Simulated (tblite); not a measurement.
Species: C₆H₁₁OPS.
Structure used (GFN2-xTB), in Å, numbered top down from 1:
```xyz
20
C6H11OPS angstrom
C      2.8618    1.2409    0.0060
O      1.7751    0.9722    0.8615
C      0.8247    0.1163    0.4117
C      0.7482   -0.5033   -0.7651
C     -0.4299   -1.4062   -0.9676
P     -1.6207   -0.8779    0.3492
C     -2.4684    0.5857   -0.3638
S     -2.7846   -2.2041    1.1444
C     -0.2791   -0.1493    1.3973
H      3.5162    1.9146    0.5556
H      3.4034    0.3236   -0.2437
H      2.5285    1.7262   -0.9167
H      1.4775   -0.4130   -1.5523
H     -0.1757   -2.4600   -0.8067
H     -0.8690   -1.3176   -1.9649
H     -3.0402    1.0690    0.4279
H     -3.1595    0.2385   -1.1316
H     -1.7521    1.2837   -0.7912
H     -0.5895    0.7562    1.9218
H      0.0281   -0.8848    2.1470
```

Level: GFN2-xTB in tblite, geometry and Hessian alike; calculated harmonic values, unscaled, isolated species. Against measured fundamentals such values can be off by several per cent, at times by over 20. One conformer, not necessarily the lowest.

Harmonic wavenumbers (cm⁻¹): 45.5, 126.2, 134.9, 165.2, 181.0, 190.5, 223.6, 239.1, 251.4, 281.8, 341.4, 452.0, 474.6, 592.4, 642.9, 728.6, 737.2, 740.8, 756.8, 770.5, 822.4, 851.0, 880.6, 887.9, 1025.7, 1033.5, 1059.8, 1076.7, 1123.0, 1152.3, 1155.4, 1195.0, 1227.3, 1280.1, 1299.1, 1398.8, 1407.9, 1414.4, 1426.0, 1428.7, 1464.2, 1480.6, 1708.9, 2907.7, 2933.9, 2936.6, 2945.7, 2952.0, 2968.7, 2995.4, 2998.2, 3012.4, 3033.4, 3114.2.

A = 2764, B = 632.6, C = 624.5 MHz; mass 162.027 u (most abundant isotopes); point group C1, symmetry number 1.

Q: Zero-point energy?

A: ½Σν̃ = 34337 cm⁻¹ = 410.76 kJ/mol.

Q: Give the ideal-gas entropy at 298.15 K and 1 bar in the rigid-rotor, harmonic-oscillator model (classical rotation).

A: Translation 172.31, rotation 125.80, vibration 130.17: S = 428.3 J/(mol K).

Q: And Cp and H(298.15 K) − H(0)?

A: Cp = 176.02 J/(mol K), of which vibrations give 142.77 (their classical limit is 54 R = 449.0); H(298.15 K) − H(0) = 31.27 kJ/mol without the zero-point energy, 21.36 from vibrations.

Q: Which modes carry the vibrational entropy at 298.15 K?

A: 45.5 cm⁻¹: 20.94; 126.2 cm⁻¹: 12.57; 134.9 cm⁻¹: 12.03; 165.2 cm⁻¹: 10.42; 181.0 cm⁻¹: 9.70; 190.5 cm⁻¹: 9.30 J/(mol K); the other 48 give 55.23 together.

Q: Blend soft modes into free rotors: weight 1/[1 + (100 cm⁻¹/ν̃)⁴] for the oscillator and the rest for a rotor with moment μB/(μ + B), μ = h/(8π²ν), B = 10⁻⁴⁴ kg m². What vibrational entropy results?

A: 123.96 J/(mol K) in place of 130.17, which changes −T·S at 298.15 K by +1.85 kJ/mol.

Q: What must be added to the electronic energy to get the Gibbs energy at 298.15 K and 1 bar?

A: ZPE + [H(298.15 K) − H(0)] − T·S = 410.76 + 31.27 − 127.69 = 314.34 kJ/mol.

Q: How do the functions run with temperature in this model?

A: 
```tsv
T (K)	S (J/(mol K))	Cp (J/(mol K))	H − H(0) (kJ/mol)	G − H(0) (kJ/mol)	ln q(vib)
100	294.5	84.0	5.41	-24.04	1.44
200	367.7	130.8	16.22	-57.31	4.21
300	429.4	176.9	31.60	-97.21	7.09
500	539.6	257.4	75.46	-194.36	12.83
800	678.7	333.3	165.11	-377.85	21.00
1000	756.8	366.1	235.22	-521.56	26.04
```

q(vib) and H(0) count from the zero-point level.

Hindered rotation and anharmonicity are outside this model. Other conformers, if any are populated, would add a mixing term that is left out. The structure is chiral; the term R ln 2 for an equal mix with its mirror image is left out.
